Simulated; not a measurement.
`CO[CH2][ZnH]` + `SB(Cl)Cl` → `CSB(Cl)Cl` + `O[CH2][ZnH]`  (substitution at a C–O bond)

Calculated with an electronic-structure code (gas phase, PBE0-D4/def2-TZVP geometries, no zero-point term in ΔE). CBS: MP2 limit from def2 TZ/QZ plus the TZ coupled-cluster correction, frozen cores. DFT in def2-TZVPP. Scalar relativity is left out up to krypton. Each species was taken in one conformer, which may not be the lowest.

CCSD(T)/CBS gives -26.7 kJ/mol.

(1) Another level gave -23.6 kJ/mol. Which?
A. revPBE-D4/def2-TZVPP
B. HF/def2-TZVPP
C. BHLYP/def2-TZVPP
D. ωB97M-V/def2-TZVPP

Largest T1 diagnostic among the species: 0.014.

Answers

(1) D. ωB97M-V -23.6, BHLYP -16.9, HF/def2-TZVPP -9.3, revPBE-D4 -30.4 kJ/mol.

Leaving LDA and LC-ωPBE aside and taking each functional with its dispersion term where it has one, the values, not all of them listed here, spread over 11.7 kJ/mol, from revPBE-D4 to CAM-B3LYP-D4. LDA lies +3.3 kJ/mol from PBE without D4. At CCSD(T), def2-SVP lies +26.4 kJ/mol from the extrapolated value and def2-TZVPP +6.1 kJ/mol. From BLYP to BHLYP (50 % exact exchange), in def2-TZVPP and without D4, ΔE moves by +5.4 kJ/mol.

Wall times of runs on species here (5 to 10 atoms): CCSD(T)/def2-SVP single point (2 runs), 0.85 to 2.4 s each on 4 threads; PBE0-D4/def2-TZVP vibrational analysis (4 runs), 34 to 98 s each on 2 to 4 threads. They ran on Arm Neoverse V1 or Arm Neoverse V2. The hosts were shared, so the times are rough. The program was a development build.
